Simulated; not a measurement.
Task: U+, configuration [Rn] 5f3 7s1.5 6f0.5 (fractional occupations, a model configuration). Method: Dirac Kohn-Sham, exchange-only PBE, spin-unpolarised, spherical densities, finite nucleus; open shells fill j = l - 1/2 first; Fermi nuclear charge, rms radius 5.8571 fm; computed with a radial shooting solver on a logarithmic mesh with Libxc functionals. Some entries of the table are withheld. Estimate them.

orbital,occ.,eigenvalue (eV),<r> (bohr)
1s1/2,2,-115654.8,0.01366
2s1/2,2,(1),0.05655
2p1/2,2,-20859.26,0.04577
2p3/2,4,-17032.43,0.05599
3s1/2,2,-5460.070,0.1472
3p1/2,2,-5114.399,0.1382
3p3/2,4,-4232.760,0.1566
3d3/2,4,-3676.789,0.1351
3d5/2,6,-3497.827,0.1405
4s1/2,2,-1396.378,0.3202
4p1/2,2,-1239.661,0.3183
4p3/2,4,-1009.824,0.3549
4d3/2,4,-757.9328,0.3517
4d5/2,6,-715.6455,0.3626
4f5/2,6,-384.6459,0.3521
4f7/2,8,-373.6316,0.3575
5s1/2,2,-315.9068,0.6682
5p1/2,2,-254.9502,0.6951
5p3/2,4,-200.6257,0.7743
5d3/2,4,-110.9911,0.8688
5d5/2,6,-102.9439,0.8971
6s1/2,2,-55.5054,1.475
6p1/2,2,-37.8830,1.647
6p3/2,4,-28.9523,1.879
5f5/2,3,-11.5394,1.450
5f7/2,0,-10.7010,1.495
7s1/2,1.5,-10.5172,3.678
6d3/2,0,(2),2.793
6d5/2,0,(3),2.922
7p1/2,0,-7.0855,4.480
7p3/2,0,-6.0551,5.061
6f5/2,0.5,-1.8461,9.669
6f7/2,0,-1.8377,9.741

Result: 
(1) 2s1/2 eigenvalue (eV): -21608.23
(2) 6d3/2 eigenvalue (eV): -9.7794
(3) 6d5/2 eigenvalue (eV): -9.1460

The calculation behind this needed 0.24 s on one thread (processor not recorded).
